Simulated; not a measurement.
Results of a calculation; reference values are marked as such.
The gold ion Au+, configuration [Xe] 4f14 5d8 6d2 (not the ground configuration).

Level of theory: Dirac Kohn-Sham, OLYP, spin-unpolarised, spherical densities, finite nucleus; open shells fill j = l - 1/2 first; Fermi nuclear charge, rms radius 5.4371 fm (a radial shooting solver on a logarithmic mesh with Libxc functionals).

Energy parts (hartree):
part                       energy
total                 -19048.8625
kinetic                21867.9297
electron-nucleus      -47898.8720
Hartree                 7353.5373
exchange-correlation    -371.4575

Orbitals (lengths in bohr, moments of r in powers of bohr; <r^-3> diverges for s and p1/2):
orbital  occ.  eigenvalue (hartree)   <1/r>       <r^4>  <r^-3>  small-component weight
1s1/2       2             -2962.984   95.67   4.254e-07       -                8.99e-02
2s1/2       2             -523.4059   23.52  0.00006191       -                2.06e-02
2p1/2       2             -502.1391   23.48  0.00003677       -                2.07e-02
2p3/2       4             -434.7032   19.14  0.00005696   20510                1.84e-02
3s1/2       2             -124.2496   8.634    0.002251       -                6.89e-03
3p1/2       2             -114.6519   8.551    0.001961       -                6.84e-03
3p3/2       4             -99.76482   7.417    0.002708    4769                6.17e-03
3d3/2       4             -83.78707   7.317    0.001795   833.8                6.06e-03
3d5/2       6             -80.58272   7.058    0.001978   691.5                5.88e-03
4s1/2       2             -27.66727   3.655     0.05058       -                2.34e-03
4p1/2       2             -23.56679   3.547     0.05397       -                2.24e-03
4p3/2       4             -19.99142   3.153     0.07390    1148                1.98e-03
4d3/2       4             -13.27001   2.951     0.08832   180.1                1.79e-03
4d5/2       6             -12.60298   2.860     0.09718   146.0                1.72e-03
5s1/2       2              -4.85802   1.482       1.332       -                5.90e-04
4f5/2       6              -3.97020   2.486      0.1789   30.43                1.35e-03
4f7/2       8              -3.82921   2.451      0.1896   28.91                1.32e-03
5p1/2       2              -3.52079   1.358       1.874       -                5.07e-04
5p3/2       4              -2.90365   1.216       2.694   195.0                4.30e-04
5d3/2       4              -1.08858  0.9271       8.944   18.96                2.58e-04
5d5/2       4              -1.02023  0.8954       10.22   14.99                2.43e-04
6d3/2       2              -0.18459  0.2425        1266   1.064                2.01e-05
6d5/2       0              -0.18068  0.2385        1356  0.8848                1.97e-05

The highest occupied level is 6d3/2 at -5.023 eV. The electron density at the nucleus is 2.144e+06 e/bohr^3.

Cost: the calculation behind this took 0.17 s on one thread of Arm Neoverse V2. The host was shared with other jobs, which can slow a run.
